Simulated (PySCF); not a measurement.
A PySCF script (with the pyscf-properties extension) for the NMR shieldings of `CC[Si@@H]1CC[SiH2]O1`, C4H12OSi2, on a GFN2-xTB geometry:

```python
import basis_set_exchange as bse
import numpy as np
from pyscf import gto, dft
from pyscf.prop import nmr

atoms = """
C     2.882290    0.079674   -0.300479
C     1.831723    0.122361    0.801061
Si    0.203722   -0.672894    0.256371
C    -0.736711    0.249724   -1.125759
C    -2.234104    0.144000   -0.798388
Si   -2.405924    0.038565    1.098558
O    -0.908910   -0.518318    1.455558
H     2.540617    0.622801   -1.178389
H     3.079017   -0.947593   -0.597351
H     3.819148    0.523381    0.032941
H     1.672465    1.157268    1.108181
H     2.212508   -0.403757    1.676481
H     0.333346   -2.110656   -0.003165
H    -0.445154    1.302637   -1.122897
H    -0.534824   -0.122775   -2.129842
H    -2.790982    0.963097   -1.253337
H    -2.627955   -0.775402   -1.236018
H    -2.551146    1.333361    1.757689
H    -3.348930   -0.976223    1.551324
"""
names = dict.fromkeys(["C", "Si", "O", "H"], "pcSseg-1")
basis = {el: gto.basis.parse(bse.get_basis(n, elements=[el], fmt="nwchem")) for el, n in names.items()}
mol = gto.M(atom=atoms, basis=basis, charge=0, verbose=0)
mf = dft.RKS(mol, xc="PBE0")
mf.grids.level = 2
mf.grids.alignment = dft.numint.BLKSIZE   # the property module wants whole blocks of grid points
mf.conv_tol = 1e-9
mf.kernel()

calc = nmr.RKS(mf)   # GIAO
C = mf.mo_coeff
Co = C[:, mf.mo_occ > 0]
resp = mf.gen_response(singlet=True, hermi=2)
def vind(x):   # induced exchange potential for any number of trial vectors
    d = np.einsum("pi,xij,qj->xpq", C, 2 * x.reshape(-1, C.shape[1], Co.shape[1]), Co, optimize=True)
    return np.einsum("xpq,pi,qj->xij", resp(d - d.transpose(0, 2, 1)), C, Co, optimize=True).ravel()
mo1, _ = nmr.rhf.solve_mo1(calc, with_cphf=vind)
sigma = calc.kernel(mo1)
for i, s in enumerate(sigma):   # ppm
    w = np.linalg.eigvalsh((s + s.T) / 2)
    print("%2d %-2s iso %8.1f  s11 %8.1f  s22 %8.1f  s33 %8.1f" % (i, mol.atom_pure_symbol(i), w.mean(), *w))
```

Question: Give the expected output.

Answer: 
```
 0 C  iso    179.9  s11    173.2  s22    178.1  s33    188.4
 1 C  iso    174.9  s11    167.3  s22    175.3  s33    182.2
 2 Si iso    332.7  s11    275.5  s22    346.9  s33    375.6
 3 C  iso    176.9  s11    168.7  s22    177.4  s33    184.7
 4 C  iso    177.7  s11    161.2  s22    177.9  s33    193.9
 5 Si iso    354.1  s11    296.0  s22    350.2  s33    416.0
 6 O  iso    288.9  s11    213.7  s22    315.4  s33    337.7
 7 H  iso     31.0  s11     25.7  s22     30.9  s33     36.5
 8 H  iso     30.9  s11     26.4  s22     28.9  s33     37.3
 9 H  iso     30.4  s11     25.2  s22     27.6  s33     38.3
10 H  iso     30.9  s11     26.6  s22     30.0  s33     36.2
11 H  iso     30.5  s11     25.4  s22     29.4  s33     36.6
12 H  iso     26.7  s11     23.1  s22     24.9  s33     32.1
13 H  iso     31.0  s11     25.5  s22     29.9  s33     37.6
14 H  iso     30.5  s11     24.9  s22     29.2  s33     37.5
15 H  iso     30.6  s11     25.2  s22     28.0  s33     38.5
16 H  iso     30.6  s11     25.5  s22     28.0  s33     38.4
17 H  iso     26.7  s11     22.9  s22     24.4  s33     32.9
18 H  iso     26.6  s11     23.0  s22     24.2  s33     32.6
```

These numbers come from an equivalent density-fitted implementation of the same equations, which agrees with the script to about 0.01 ppm for H and up to a few tenths of a ppm for heavy atoms, so last digits may differ.

Question: Turn these shieldings into chemical shifts. Referencing at the same level of theory: $^{13}$C (σ = 186.93 ppm) and $^{29}$Si (σ = 349.16 ppm) and $^{1}$H (σ = 31.72 ppm) against TMS; $^{17}$O (σ = 336.08 ppm) against H2O.

Answer: Averaging equivalent atoms: C 1: 12.0; C 3: 10.0; C 4: 9.3; C 0: 7.0; Si 2: 16.5; Si 5: -4.9; O 6: 47.1; H 18: 5.13; H 12: 5.02; H 17: 5.01; H 11: 1.23; H 14: 1.18; H 15: 1.14; H 16: 1.07; H 7/8/9: 0.96; H 10: 0.77; H 13: 0.72 ppm. Experimental scales use liquid or dissolved standards, which lie at an offset from isolated H2O (liquid H2O: subtract about 36 ppm).

Size and cost of the density-fitted run: 193 basis functions, 70 s wall time on 1 thread of an Arm Neoverse N1, shared host; peak memory 0.86 GiB.
